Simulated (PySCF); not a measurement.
PySCF input for C₂H₁₀N₂Si₂, SMILES C/C(=N\[SiH3])[SiH2]N, PBE/def2-TZVP. The structure is a stationary point at B3LYP-D3(BJ)/def2-SVP. The structure was generated by enumeration; whether it is a known compound was not checked. The values are those of a single conformer.

```python
import numpy as np
from pyscf import gto, scf, dft, lo
from pyscf.data import radii
from pyscf.prop.polarizability import rks as pol

mol = gto.M(
    atom='''
    C     0.53438591   -1.09184771    1.70454202
    C    -0.02390156   -0.32571121    0.52717811
    N     0.64545839    0.12377074   -0.46109463
    Si    2.33437414    0.10249637   -0.92161197
    Si   -1.91777958    0.00707417    0.46192744
    N    -2.09270571    1.13146996   -0.82792808
    H     0.00862761   -2.05666897    1.80788448
    H     0.34077285   -0.53230361    2.63574652
    H     1.61449836   -1.27983983    1.61791848
    H     2.76592896    1.52252248   -1.04697444
    H     2.40908170   -0.55472952   -2.25632657
    H     3.28976695   -0.59813719   -0.00202177
    H    -2.37455040    0.53421942    1.78482847
    H    -2.60717143   -1.31514596    0.28610341
    H    -1.25939164    1.19229440   -1.41315587
    H    -2.95206163    1.27247004   -1.34558087
    ''',
    basis='def2-TZVP',
    charge=0,
    spin=0,
    max_memory=1600,
    verbose=4,
)
mf = dft.RKS(mol, xc='pbe').density_fit(auxbasis='def2-universal-jkfit')
mf.grids.level = 3
mf.conv_tol = 1e-10
mf.max_cycle = 100
mf.kernel()
mf.analyze()

# [left out here: the lines that compute and print the populations, bond orders and multipoles]
```

Output:

```
[...]
MO #254 energy= 11.3396015191784   occ= 0
MO #255 energy= 22.0346536599281   occ= 0
MO #256 energy= 22.4789507884111   occ= 0
MO #257 energy= 31.4204991038209   occ= 0
MO #258 energy= 31.9118656450668   occ= 0
 ** Mulliken pop on meta-lowdin orthogonal AOs  **
 ** Mulliken pop  **
pop of  0 C 1s            1.99985
pop of  0 C 2s            1.04436
pop of  0 C 3s            0.00225
pop of  0 C 4s            0.00101
pop of  0 C 5s            0.00004
pop of  0 C 2px           1.12640
pop of  0 C 2py           1.10589
pop of  0 C 2pz           1.08255
pop of  0 C 3px           0.00216
pop of  0 C 3py           0.00203
pop of  0 C 3pz           0.00242
pop of  0 C 4px           0.00038
pop of  0 C 4py           0.00029
pop of  0 C 4pz           0.00047
pop of  0 C 3dxy          0.00090
pop of  0 C 3dyz          0.00098
pop of  0 C 3dz^2         0.00074
pop of  0 C 3dxz          0.00068
pop of  0 C 3dx2-y2       0.00065
pop of  0 C 4dxy          0.00014
pop of  0 C 4dyz          0.00018
pop of  0 C 4dz^2         0.00025
pop of  0 C 4dxz          0.00008
pop of  0 C 4dx2-y2       0.00027
pop of  0 C 4f-3          0.00005
pop of  0 C 4f-2          0.00008
pop of  0 C 4f-1          0.00087
pop of  0 C 4f+0          0.00003
pop of  0 C 4f+1          0.00027
pop of  0 C 4f+2          0.00008
pop of  0 C 4f+3          0.00072
pop of  1 C 1s            1.99986
pop of  1 C 2s            1.03853
pop of  1 C 3s            0.00320
pop of  1 C 4s            0.00184
pop of  1 C 5s            0.00025
pop of  1 C 2px           1.12704
pop of  1 C 2py           0.87609
pop of  1 C 2pz           0.93220
pop of  1 C 3px           0.00201
pop of  1 C 3py           0.00313
pop of  1 C 3pz           0.00510
pop of  1 C 4px           0.00102
pop of  1 C 4py           0.00058
pop of  1 C 4pz           0.00098
pop of  1 C 3dxy          0.00079
pop of  1 C 3dyz          0.00171
pop of  1 C 3dz^2         0.00246
pop of  1 C 3dxz          0.00133
pop of  1 C 3dx2-y2       0.00268
pop of  1 C 4dxy          0.00028
pop of  1 C 4dyz          0.00021
pop of  1 C 4dz^2         0.00033
pop of  1 C 4dxz          0.00039
pop of  1 C 4dx2-y2       0.00032
pop of  1 C 4f-3          0.00021
pop of  1 C 4f-2          0.00040
pop of  1 C 4f-1          0.00046
pop of  1 C 4f+0          0.00009
pop of  1 C 4f+1          0.00054
pop of  1 C 4f+2          0.00025
pop of  1 C 4f+3          0.00035
pop of  2 N 1s            1.99989
pop of  2 N 2s            1.39569
pop of  2 N 3s            0.00635
pop of  2 N 4s            0.00137
pop of  2 N 5s            0.00014
pop of  2 N 2px           1.36660
pop of  2 N 2py           1.27257
pop of  2 N 2pz           1.38026
pop of  2 N 3px           0.00501
pop of  2 N 3py           0.00540
pop of  2 N 3pz           0.00788
pop of  2 N 4px           0.00083
pop of  2 N 4py           0.00031
pop of  2 N 4pz           0.00037
pop of  2 N 3dxy          0.00068
pop of  2 N 3dyz          0.00166
pop of  2 N 3dz^2         0.00191
pop of  2 N 3dxz          0.00180
pop of  2 N 3dx2-y2       0.00229
pop of  2 N 4dxy          0.00019
pop of  2 N 4dyz          0.00010
pop of  2 N 4dz^2         0.00016
pop of  2 N 4dxz          0.00017
pop of  2 N 4dx2-y2       0.00047
pop of  2 N 4f-3          0.00015
pop of  2 N 4f-2          0.00031
pop of  2 N 4f-1          0.00011
pop of  2 N 4f+0          0.00014
pop of  2 N 4f+1          0.00052
pop of  2 N 4f+2          0.00033
pop of  2 N 4f+3          0.00028
pop of  3 Si 1s           1.99998
pop of  3 Si 2s           1.99955
pop of  3 Si 3s           1.06927
pop of  3 Si 4s           0.00492
pop of  3 Si 5s           0.00029
pop of  3 Si 2px          1.99978
pop of  3 Si 2py          1.99979
pop of  3 Si 2pz          1.99979
pop of  3 Si 3px          0.62120
pop of  3 Si 3py          0.86193
pop of  3 Si 3pz          0.83994
pop of  3 Si 4px          0.01100
pop of  3 Si 4py          0.00907
pop of  3 Si 4pz          0.00811
pop of  3 Si 5px          0.00129
pop of  3 Si 5py          0.00051
pop of  3 Si 5pz          0.00065
pop of  3 Si 6px          0.00014
pop of  3 Si 6py          0.00007
pop of  3 Si 6pz          0.00008
pop of  3 Si 3dxy         0.00945
pop of  3 Si 3dyz         0.00503
pop of  3 Si 3dz^2        0.00718
pop of  3 Si 3dxz         0.01023
pop of  3 Si 3dx2-y2      0.00709
pop of  3 Si 4dxy         0.00114
pop of  3 Si 4dyz         0.00098
pop of  3 Si 4dz^2        0.00149
pop of  3 Si 4dxz         0.00138
pop of  3 Si 4dx2-y2      0.00180
pop of  3 Si 4f-3         0.00033
pop of  3 Si 4f-2         0.00030
pop of  3 Si 4f-1         0.00058
pop of  3 Si 4f+0         0.00037
pop of  3 Si 4f+1         0.00024
pop of  3 Si 4f+2         0.00039
pop of  3 Si 4f+3         0.00049
pop of  4 Si 1s           1.99998
pop of  4 Si 2s           1.99956
pop of  4 Si 3s           1.03653
pop of  4 Si 4s           0.00378
pop of  4 Si 5s           0.00032
pop of  4 Si 2px          1.99978
pop of  4 Si 2py          1.99979
pop of  4 Si 2pz          1.99979
pop of  4 Si 3px          0.72082
pop of  4 Si 3py          0.76294
pop of  4 Si 3pz          0.73259
pop of  4 Si 4px          0.00705
pop of  4 Si 4py          0.00984
pop of  4 Si 4pz          0.00791
pop of  4 Si 5px          0.00097
pop of  4 Si 5py          0.00087
pop of  4 Si 5pz          0.00101
pop of  4 Si 6px          0.00010
pop of  4 Si 6py          0.00013
pop of  4 Si 6pz          0.00014
pop of  4 Si 3dxy         0.00413
pop of  4 Si 3dyz         0.00646
pop of  4 Si 3dz^2        0.01787
pop of  4 Si 3dxz         0.00342
pop of  4 Si 3dx2-y2      0.00859
pop of  4 Si 4dxy         0.00191
pop of  4 Si 4dyz         0.00140
pop of  4 Si 4dz^2        0.00156
pop of  4 Si 4dxz         0.00168
pop of  4 Si 4dx2-y2      0.00158
pop of  4 Si 4f-3         0.00011
pop of  4 Si 4f-2         0.00010
pop of  4 Si 4f-1         0.00086
pop of  4 Si 4f+0         0.00042
pop of  4 Si 4f+1         0.00055
pop of  4 Si 4f+2         0.00034
pop of  4 Si 4f+3         0.00070
pop of  5 N 1s            1.99989
pop of  5 N 2s            1.32905
pop of  5 N 3s            0.00197
pop of  5 N 4s            0.00205
pop of  5 N 5s            0.00013
pop of  5 N 2px           1.24170
pop of  5 N 2py           1.68113
pop of  5 N 2pz           1.42424
pop of  5 N 3px           0.00145
pop of  5 N 3py           0.02218
pop of  5 N 3pz           0.00677
pop of  5 N 4px           0.00105
pop of  5 N 4py           0.00124
pop of  5 N 4pz           0.00070
pop of  5 N 3dxy          0.00047
pop of  5 N 3dyz          0.00264
pop of  5 N 3dz^2         0.00025
pop of  5 N 3dxz          0.00116
pop of  5 N 3dx2-y2       0.00206
pop of  5 N 4dxy          0.00022
pop of  5 N 4dyz          0.00039
pop of  5 N 4dz^2         0.00009
pop of  5 N 4dxz          0.00019
pop of  5 N 4dx2-y2       0.00011
pop of  5 N 4f-3          0.00010
pop of  5 N 4f-2          0.00018
pop of  5 N 4f-1          0.00034
pop of  5 N 4f+0          0.00019
pop of  5 N 4f+1          0.00004
pop of  5 N 4f+2          0.00102
pop of  5 N 4f+3          0.00018
pop of  6 H 1s            0.85665
pop of  6 H 2s            0.00392
pop of  6 H 3s            0.00252
pop of  6 H 2px           0.00015
pop of  6 H 2py           0.00050
pop of  6 H 2pz           0.00011
pop of  7 H 1s            0.85392
pop of  7 H 2s            0.00392
pop of  7 H 3s            0.00255
pop of  7 H 2px           0.00007
pop of  7 H 2py           0.00020
pop of  7 H 2pz           0.00050
pop of  8 H 1s            0.86506
pop of  8 H 2s            0.00357
pop of  8 H 3s            0.00245
pop of  8 H 2px           0.00058
pop of  8 H 2py           0.00007
pop of  8 H 2pz           0.00007
pop of  9 H 1s            1.07309
pop of  9 H 2s            0.00337
pop of  9 H 3s            0.00072
pop of  9 H 2px           0.00031
pop of  9 H 2py           0.00341
pop of  9 H 2pz           0.00004
pop of  10 H 1s           1.07427
pop of  10 H 2s           0.00332
pop of  10 H 3s           0.00073
pop of  10 H 2px          0.00010
pop of  10 H 2py          0.00075
pop of  10 H 2pz          0.00290
pop of  11 H 1s           1.10739
pop of  11 H 2s           0.00369
pop of  11 H 3s           0.00172
pop of  11 H 2px          0.00144
pop of  11 H 2py          0.00088
pop of  11 H 2pz          0.00163
pop of  12 H 1s           1.10413
pop of  12 H 2s           0.00329
pop of  12 H 3s           0.00171
pop of  12 H 2px          0.00053
pop of  12 H 2py          0.00072
pop of  12 H 2pz          0.00277
pop of  13 H 1s           1.10897
pop of  13 H 2s           0.00342
pop of  13 H 3s           0.00185
pop of  13 H 2px          0.00102
pop of  13 H 2py          0.00268
pop of  13 H 2pz          0.00022
pop of  14 H 1s           0.74483
pop of  14 H 2s           0.00728
pop of  14 H 3s           0.00431
pop of  14 H 2px          0.00064
pop of  14 H 2py          0.00142
pop of  14 H 2pz          0.00063
pop of  15 H 1s           0.75146
pop of  15 H 2s           0.00495
pop of  15 H 3s           0.00400
pop of  15 H 2px          0.00042
pop of  15 H 2py          0.00138
pop of  15 H 2pz          0.00060
 [note: PySCF takes these on meta-Lowdin orbitals]
 ** Mulliken atomic charges  **
charge of    0C =     -0.37706
charge of    1C =     -0.00461
charge of    2N =     -0.45393
charge of    3Si =      0.52416
charge of    4Si =      0.66442
charge of    5N =     -0.72319
charge of    6H =      0.13614
charge of    7H =      0.13884
charge of    8H =      0.12820
charge of    9H =     -0.08094
charge of   10H =     -0.08207
charge of   11H =     -0.11674
charge of   12H =     -0.11316
charge of   13H =     -0.11815
charge of   14H =      0.24089
charge of   15H =      0.23719
Dipole moment(X, Y, Z, Debye): -0.14954, -0.78459,  0.39426
Mulliken charges [-0.3411  0.074  -0.2902  0.1772  0.2984 -0.5748  0.1344  0.1375  0.1279
 -0.0243 -0.0259 -0.0468 -0.0458 -0.0557  0.2342  0.2209] spin [0. 0. 0. 0. 0. 0. 0. 0. 0. 0. 0. 0. 0. 0. 0. 0.]
lowdin charges [-0.2957 -0.3524  0.0081  0.1616  0.1958 -0.2584  0.1411  0.1423  0.1285
 -0.0325 -0.0332 -0.0472 -0.0341 -0.0385  0.162   0.1525] spin [0. 0. 0. 0. 0. 0. 0. 0. 0. 0. 0. 0. 0. 0. 0. 0.]
meta_lowdin charges [-0.3771 -0.0046 -0.4539  0.5242  0.6644 -0.7232  0.1361  0.1388  0.1282
 -0.0809 -0.0821 -0.1167 -0.1132 -0.1182  0.2409  0.2372] spin [0. 0. 0. 0. 0. 0. 0. 0. 0. 0. 0. 0. 0. 0. 0. 0.]
IAO charges [-0.4653 -0.0326 -0.5225  0.6727  0.8285 -0.8473  0.1649  0.1677  0.1557
 -0.1104 -0.1116 -0.1483 -0.1447 -0.1504  0.2735  0.2701] spin [0. 0. 0. 0. 0. 0. 0. 0. 0. 0. 0. 0. 0. 0. 0. 0.]
bond order C1-C2: Mayer 0.945, Wiberg (Lowdin) 1.301
bond order C1-N3: Mayer 0.000, Wiberg (Lowdin) 0.187
bond order C2-N3: Mayer 1.812, Wiberg (Lowdin) 2.214
bond order C2-Si4: Mayer 0.080, Wiberg (Lowdin) 0.289
bond order N3-Si4: Mayer 1.152, Wiberg (Lowdin) 1.389
bond order C1-Si5: Mayer -0.013, Wiberg (Lowdin) 0.137
bond order C2-Si5: Mayer 0.954, Wiberg (Lowdin) 0.987
bond order N3-Si5: Mayer 0.064, Wiberg (Lowdin) 0.219
bond order Si5-N6: Mayer 1.234, Wiberg (Lowdin) 1.582
bond order C1-H7: Mayer 0.942, Wiberg (Lowdin) 0.877
bond order C1-H8: Mayer 0.941, Wiberg (Lowdin) 0.877
bond order C1-H9: Mayer 0.954, Wiberg (Lowdin) 0.886
bond order Si4-H10: Mayer 0.939, Wiberg (Lowdin) 0.953
bond order Si4-H11: Mayer 0.939, Wiberg (Lowdin) 0.954
bond order Si4-H12: Mayer 0.904, Wiberg (Lowdin) 0.950
bond order Si5-H13: Mayer 0.906, Wiberg (Lowdin) 0.918
bond order Si5-H14: Mayer 0.894, Wiberg (Lowdin) 0.914
bond order Si5-H15: Mayer 0.026, Wiberg (Lowdin) 0.111
bond order N6-H15: Mayer 0.885, Wiberg (Lowdin) 0.919
bond order N6-H16: Mayer 0.919, Wiberg (Lowdin) 0.961
dipole / D [-0.1495 -0.7846  0.3943] traceless quadrupole (Buckingham) / D A [[ 0.5505 -1.0911  4.9945]
 [-1.0911 -3.2314 -3.4797]
 [ 4.9945 -3.4797  2.6809]]
ESP charges [-0.5309  0.3705 -0.3803  0.2732  0.4323 -0.9149  0.1392  0.1443  0.1715
 -0.0446 -0.0575 -0.0817 -0.0958 -0.1278  0.3022  0.4003]
Isotropic polarizability 100.293532613
Polarizability anisotropy 35.0354618774
```

The calculation finished and met its thresholds. The polarizabilities are in bohr³. The anisotropy that PySCF prints uses only the diagonal elements of the tensor, so it depends on the orientation of the molecule; the off-diagonal elements here (xy −0.16, xz −13.14, yz −11.05 bohr³) make the true, rotationally invariant anisotropy considerably larger.
